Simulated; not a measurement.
Program: an electronic-structure code. Geometries: PBE0-D4/def2-TZVP. ΔE: electronic, gas phase. CCSD(T)/CBS adds triple-zeta CCSD(T) − MP2 to the extrapolated MP2 energy (def2 sets, frozen cores). This one scheme is used for every species. DFT in def2-TZVPP. For V outer-core shells are correlated without core-valence functions, which leaves a few kJ/mol of doubt a bond. Scalar relativity is left out up to krypton. One conformer a species, not always the lowest.

`[CH3][V](=[NH])([NH2])[NH2]` + `CNC` → `C[N](C)[V](=[NH])([NH2])[NH2]` + CH₄  (ligand exchange at a V–C bond)

`[CH3][V](=[NH])([NH2])[NH2]`:

```xyz
13

C     0.578   -1.039   -1.230
V     0.010    0.152    0.314
N     1.136   -0.080    1.439
N     0.098    1.882   -0.292
N    -1.600   -0.490    0.916
H    -0.166   -0.913   -2.027
H     1.559   -0.743   -1.605
H     0.598   -2.086   -0.921
H     1.888   -0.293    2.078
H    -0.603    2.277   -0.905
H     0.746    2.593    0.008
H    -2.467   -0.327    0.421
H    -1.777   -0.933    1.804
```

`CNC`:

```xyz
10

C     1.143    0.392    0.035
N    -0.266    0.594    0.284
C    -1.086   -0.471   -0.244
H     1.722    1.191    0.501
H     1.331    0.434   -1.043
H     1.529   -0.575    0.399
H    -0.428    0.691    1.278
H    -1.017   -0.476   -1.336
H    -2.132   -0.303    0.018
H    -0.797   -1.477    0.108
```

`C[N](C)[V](=[NH])([NH2])[NH2]`:

```xyz
18

C    -1.394    0.339   -1.154
N    -0.062    0.554   -0.638
C     0.580    1.711   -1.199
V     0.426   -0.507    0.765
N     1.856    0.049    1.307
N     0.412   -2.246    0.083
N    -0.732   -0.480    2.199
H    -1.373    0.222   -2.247
H    -2.058    1.183   -0.919
H    -1.832   -0.571   -0.737
H     1.564    1.843   -0.753
H    -0.013    2.620   -1.021
H     0.694    1.605   -2.287
H     2.837   -0.018    1.548
H     0.601   -3.037    0.683
H     0.730   -2.449   -0.855
H    -1.708   -0.729    2.119
H    -0.529   -0.088    3.105
```

CH₄:

```xyz
5

C     0.000    0.000    0.000
H    -0.813    0.725    0.021
H     0.946    0.519   -0.155
H    -0.165   -0.706   -0.813
H     0.032   -0.538    0.947
```

| level | ΔE (kJ/mol) |
| --- | --- |
| PBE-D4 | -107.5 |
| B97M-V | -109.0 |
| MP2/def2-SVP | -140.3 |
| MP2/CBS(def2) | -124.4 |

Question: What does CCSD(T)/CBS give? (Best estimate.)

Answer: the program gave: -107.1 kJ/mol. The listed levels differ from it by -0.4, -1.9, -33.2, -17.3 kJ/mol.

Largest T1 diagnostic among the species: 0.031, so the coupled-cluster value is less sure than usual.

At CCSD(T), def2-SVP lies −11.0 kJ/mol from the extrapolated value and def2-TZVPP +1.0 kJ/mol. The D4 term adds −10.9 kJ/mol with B3LYP and −6.6 kJ/mol with PBE0; it sums over pairs of atoms, weighted by their polarisabilities, and B3LYP, whose exchange is more repulsive, gets the larger term. From BLYP to BHLYP (50 % exact exchange), in def2-TZVPP and without D4, ΔE moves by +14.5 kJ/mol.

CCSD(T)/CBS has its own doubt, a few kJ/mol and more with outer-core shells, so smaller differences from it don't rank the levels.

B3LYP here is the variant with VWN-RPA as its local correlation; programs differ in this.

Wall-clock times of runs on species here (5 to 18 atoms): PBE0-D4/def2-TZVPP single point (4 runs), 0.25 to 4.7 s each on 2 to 4 threads, plus one NVIDIA H100 GPU for one of the runs; CCSD(T)/def2-SVP single point (4 runs), 0.2 to 18 s each on 2 to 4 threads, plus one NVIDIA H100 GPU for one of the runs; PBE-D4/def2-TZVPP single point (4 runs), 0.3 to 3.9 s each on 2 to 4 threads, plus one NVIDIA H100 GPU for one of the runs; PBE0-D4/def2-TZVP relaxation (4 runs), 0.85 to 64 s each on 2 to 4 threads, plus one NVIDIA H100 GPU for one of the runs; CCSD(T)/def2-TZVPP single point (4 runs), 0.55 s to 25 min each on 2 to 4 threads, plus one NVIDIA H100 GPU for one of the runs; PBE0-D4/def2-TZVP vibrational analysis (3 runs), 1.7 s to 3.7 min each on 2 to 4 threads. The processor was Arm Neoverse V2 (where recorded). Some hosts and some GPUs were shared, so the times are rough. The program was a development build.
